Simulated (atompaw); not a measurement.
**Scattering properties, PAW (atompaw) potential for holmium (Ho)**

Ho (Z = 67), PAW, made with atompaw 4.2.0.5 (PBEsol, scalar-relativistic). Core [Kr] 4d10, reference 4f11 5s2 5p6 5d0 6s1.5 6p0.5. Waves: 5s (bound); 6s (bound); 5p (bound); 6p (bound); 5d (bound, empty); 5d channel at 5 Ry; 4f (bound); 4f channel at 0.9 Ry. Local part: ultrasoft scheme with l = 4 at 0.5 Ry, radius 2.45 bohr. Core correction: smooth core density matched at 2.50 bohr. Augmentation charge: sinc compensation charge, radius 2.40 bohr; PAW radius 2.95 bohr; waves and projectors: bloechl.

The phase is arctan(r·u′/u) with u = r·R(r), unwrapped; energies in Ry, scanned from -6 to 5 Ry. A pole is an energy at which the radial function vanishes at the test radius. The pseudo phase is shifted by a multiple of π to meet the all-electron one at the reference energy, and phase errors are pseudo minus all-electron; the curves can meet again beyond the range given. Levels narrower than the energy grid can be missing from the lists of poles.

Question: For each channel, where are the poles, and over which energies does the pseudopotential scatter like the atom?

Answer:

```
channel  radius (bohr)  reference energy (Ry)  poles, all-electron  poles, pseudo  unbroken range about the reference energy with phases within 0.05 rad  phase error 1 Ry above the reference energy (rad)
      s           2.95                  -0.31          -3.73, 2.14    -3.73, 2.01                                                              below 3.2                                             -0.006
      p           2.95                  -0.11          -1.84, 3.48    -1.84, 3.40                                                        the whole range                                             -0.004
      d           2.95                  -0.12                 0.63           0.63                                                        the whole range                                             -0.000
      f           2.95                  -0.29          -0.26, 3.42    -0.26, 3.79                                                              below 3.8                                             +0.000
```

Phases in the d channel:

```csv
E (Ry),all-electron,pseudo
-6.00,1.431,1.431
-5.76,1.428,1.428
-5.52,1.425,1.425
-5.28,1.421,1.421
-5.04,1.418,1.418
-4.80,1.414,1.414
-4.56,1.409,1.409
-4.32,1.405,1.405
-4.08,1.400,1.400
-3.84,1.394,1.394
-3.60,1.388,1.388
-3.36,1.381,1.381
-3.12,1.373,1.373
-2.88,1.364,1.364
-2.64,1.354,1.354
-2.40,1.342,1.342
-2.16,1.328,1.328
-1.92,1.310,1.310
-1.68,1.288,1.288
-1.44,1.259,1.259
-1.20,1.219,1.219
-0.96,1.157,1.157
-0.72,1.050,1.050
-0.48,0.818,0.818
-0.24,0.134,0.134
0.00,-0.927,-0.927
0.24,-1.342,-1.342
0.48,-1.507,-1.508
0.72,-1.600,-1.600
0.96,-1.665,-1.665
1.20,-1.721,-1.721
1.44,-1.776,-1.777
1.68,-1.840,-1.840
1.92,-1.922,-1.922
2.16,-2.042,-2.043
2.40,-2.249,-2.251
2.64,-2.652,-2.655
2.88,-3.334,-3.338
3.12,-3.911,-3.913
3.36,-4.209,-4.210
3.60,-4.367,-4.367
3.84,-4.461,-4.461
4.08,-4.524,-4.524
4.32,-4.569,-4.569
4.56,-4.604,-4.604
4.80,-4.631,-4.631
```

Time and hardware: the atompaw run behind this took 13 s of wall time on one thread (processor not recorded).
